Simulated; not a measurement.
The numbers below are computed, except where a source is named.
All-electron atom: Sc III in [Ar] 3d1 (the NIST ground configuration). Code: a radial shooting solver on a logarithmic mesh with Libxc functionals. Model: non-relativistic Kohn-Sham, r2SCAN, spin-unpolarised, spherical densities, point nucleus; meta-GGA in the generalised Kohn-Sham scheme.

Radial electron density D(r) = 4 pi r^2 rho(r):

| r (bohr) | D(r) (e/bohr) |
|---|---|
| 0.005402 | 1.807 |
| 0.006189 | 2.294 |
| 0.007034 | 2.860 |
| 0.008059 | 3.597 |
| 0.009233 | 4.494 |
| 0.01058 | 5.576 |
| 0.01212 | 6.862 |
| 0.01388 | 8.365 |
| 0.01591 | 10.09 |
| 0.01822 | 12.02 |
| 0.02088 | 14.13 |
| 0.02392 | 16.34 |
| 0.02741 | 18.57 |
| 0.0314 | 20.67 |
| 0.03597 | 22.50 |
| 0.04121 | 23.86 |
| 0.04722 | 24.62 |
| 0.0541 | 24.66 |
| 0.06148 | 24.04 |
| 0.07044 | 22.77 |
| 0.0807 | 21.15 |
| 0.09246 | 19.57 |
| 0.1059 | 18.48 |
| 0.1214 | 18.29 |
| 0.139 | 19.18 |
| 0.1593 | 21.03 |
| 0.1825 | 23.37 |
| 0.2091 | 25.39 |
| 0.2395 | 26.26 |
| 0.2744 | 25.38 |
| 0.3144 | 22.61 |
| 0.3602 | 18.44 |
| 0.4127 | 13.83 |
| 0.4728 | 9.902 |
| 0.5374 | 7.593 |
| 0.6157 | 6.843 |
| 0.7054 | 7.413 |
| 0.8081 | 8.434 |
| 0.9259 | 8.997 |
| 1.061 | 8.618 |
| 1.215 | 7.333 |
| 1.392 | 5.529 |
| 1.595 | 3.696 |
| 1.828 | 2.193 |
| 2.094 | 1.160 |
| 2.399 | 0.5553 |
| 2.748 | 0.2473 |
| 3.149 | 0.1056 |
| 3.607 | 0.04383 |
| 4.133 | 0.01725 |
| 4.697 | 0.006522 |
| 5.382 | 0.001992 |
| 6.166 | 0.0004955 |

D(r) has 3 maxima, at r = 0.0507, 0.241, 0.941 bohr, and minima at 0.117, 0.616 bohr, inside which lie 2.15, 10.40 electrons.

Run time: the run behind this needed 0.04 s (wall time) on one thread (processor not recorded).
